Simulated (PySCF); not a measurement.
Isomers of C3H4O. Isolated molecules, 0 K electronic values unless said otherwise. One relaxed conformer stands for each flexible species; it need not be the lowest. Strings in code marks are SMILES.

All values below come from PBE-D3(BJ)/def2-TZVP in PySCF. Delta-SCF ions had no search for a lower state. Excitations are Tamm–Dancoff values on a coarser integration grid. The basis has no diffuse functions, so Rydberg states are missing or too high.

```
species                             LUMO (eV)  T1 excitation (TDA) (eV)  HOMO (eV)  vertical ionisation energy (Delta-SCF) (eV)
----------------------------------  ---------  ------------------------  ---------  -------------------------------------------
`O=C1CC1`                                 [?]                      3.01      -5.53                                         9.27
`CC=C=O`                                -2.06                      3.06      -5.40                                         8.91
`C(=C=C)O`                              -1.41                      3.76      -5.43                                         8.83
`C=C1CO1`                               -0.39                      4.52        [?]                                         9.31
`OC#CC`                                 -0.41                      4.88        [?]                                          [?]
`C(CO)#C`                               -0.78                       [?]      -6.48                                          [?]
`OC1=CC1` (H–O–C–C torsion 180°)        -0.14                      4.41      -5.35                                         8.78
`C#COC`                                     –                      5.51        [?]                                         9.30
`C1(O)C=C1` (H–O–C–C torsion 114°)      -1.11                      4.48      -5.81                                          [?]
```

Task: Fill in the missing entries.

Result: 
- `O=C1CC1`, LUMO (eV): -2.17
- `C=C1CO1`, HOMO (eV): -5.78
- `OC#CC`, HOMO (eV): -5.42
- `OC#CC`, vertical ionisation energy (Delta-SCF) (eV): 8.98
- `C(CO)#C`, T1 excitation (TDA) (eV): 5.16
- `C(CO)#C`, vertical ionisation energy (Delta-SCF) (eV): 9.83
- `C#COC`, HOMO (eV): -5.73
- `C1(O)C=C1` (H–O–C–C torsion 114°), vertical ionisation energy (Delta-SCF) (eV): 9.52
